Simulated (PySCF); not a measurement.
**Ionisation energy of Cf⁶⁷⁺ by level of theory**

Cf⁶⁷⁺ [Ar] 3d10 4s2 4p1 (2P) → Cf⁶⁸⁺ [Ar] 3d10 4s2 (1S), as a difference of total energies. Calculation: PySCF 2.14, in an even-tempered Gaussian basis (17 s from 11 bohr⁻², ratio 2.5; 14 p from 14 bohr⁻², ratio 2.5; 7 d from 26 bohr⁻², ratio 2.5; 4 f from 67 bohr⁻², ratio 2.7; 4 g from 100 bohr⁻², ratio 2.7); scalar relativity by spin-free X2C-1e. Correlated levels: outer shells: [Ne] frozen; virtual orbitals above 40 to 60 times the deepest correlated orbital energy dropped. The calculations carry no spin-orbit coupling.

```json
{"method": "UHF", "ionisation energy (eV)": "4867.3"}
{"method": "LDA", "ionisation energy (eV)": "4870.8"}
{"method": "PBE", "ionisation energy (eV)": "4870.3"}
{"method": "PBE0", "ionisation energy (eV)": "4869.8"}
{"method": "r2SCAN", "ionisation energy (eV)": "4869.5"}
{"method": "BHandHLYP", "ionisation energy (eV)": "4870.0"}
{"method": "M06-L", "ionisation energy (eV)": "4867.9"}
{"method": "MP2 (outer shells)", "ionisation energy (eV)": "4868.4"}
{"method": "SCS-MP2 (outer shells)", "ionisation energy (eV)": "4868.3"}
```

A first-order spin-orbit estimate (lowest level to lowest level, LS coupling) adds 256.9 eV.

Breit and QED terms and the two-electron picture change are absent.

First order in ζ underestimates the shift of j = l − 1/2 levels at high Z.

For comparison: 5190 ± 40 eV (theoretical estimate listed by NIST; NIST Atomic Spectra Database, ionization energies).
